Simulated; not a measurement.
Po54+, 30 electrons, occupied as [Ar] 3d10 4s2. Method: scalar-relativistic Kohn-Sham, PBEsol, spin-polarised, spherical densities, finite nucleus; Fermi nuclear charge, rms radius 5.5628 fm; computed with a radial shooting solver on a logarithmic mesh with Libxc functionals.

Normalised radial functions P(r) = r R(r), r in bohr:

r,3s,3p
0.0006734,0.3349,0.0079
0.0007593,0.3653,0.0096
0.0008493,0.3957,0.0116
0.0009576,0.4305,0.0141
0.00108,0.4677,0.0171
0.001217,0.5072,0.0208
0.001362,0.5461,0.0250
0.001535,0.5900,0.0304
0.001731,0.6357,0.0369
0.001952,0.6832,0.0448
0.002183,0.7285,0.0538
0.002461,0.7777,0.0653
0.002775,0.8268,0.0792
0.003129,0.8747,0.0959
0.0035,0.9173,0.1147
0.003946,0.9592,0.1387
0.004449,0.9954,0.1674
0.005016,1.0237,0.2017
0.00561,1.0408,0.2394
0.006326,1.0462,0.2871
0.007132,1.0351,0.3430
0.008042,1.0039,0.4083
0.009067,0.9490,0.4838
0.01014,0.8730,0.5641
0.01143,0.7619,0.6612
0.01289,0.6174,0.7694
0.01454,0.4378,0.8879
0.01626,0.2387,1.0060
0.01833,-0.0063,1.1377
0.02067,-0.2784,1.2696
0.0233,-0.5684,1.3949
0.02607,-0.8430,1.4975
0.02939,-1.1240,1.5812
0.03314,-1.3689,1.6241
0.03736,-1.5510,1.6108
0.04179,-1.6394,1.5338
0.04712,-1.6208,1.3682
0.05312,-1.4633,1.1061
0.0599,-1.1547,0.7432
0.067,-0.7324,0.3181
0.07554,-0.1560,-0.2133
0.08517,0.5080,-0.7930
0.09603,1.1988,-1.3772
0.1083,1.8427,-1.9125
0.1211,2.3341,-2.3186
0.1365,2.6815,-2.6064
0.154,2.8042,-2.7094
0.1736,2.6969,-2.6193
0.1942,2.4180,-2.3790
0.2189,1.9881,-1.9982
0.2468,1.5012,-1.5526
0.2783,1.0349,-1.1091
0.3113,0.6690,-0.7459
0.3509,0.3776,-0.4423
0.3957,0.1890,-0.2344
0.4461,0.0828,-0.1096
0.499,0.0335,-0.0475
0.5626,0.0108,-0.0167
0.6344,0.0029,-0.0049
0.7153,0.0006,-0.0012
0.8,0.0001,-0.0003
0.902,0.0000,0.0000
1.017,0.0000,0.0000

3s: eigenvalue -6960.8 eV, 2 radial nodes at r = 0.0183, 0.0778 bohr, <r> = 0.166 bohr, 90 % of the charge inside 0.242 bohr. 3p: eigenvalue -6254.5 eV, 1 radial node at r = 0.0721 bohr, <r> = 0.167 bohr, 90 % of the charge inside 0.249 bohr.

Time and hardware: the run behind this took 0.16 s of wall time on one thread (processor not recorded).
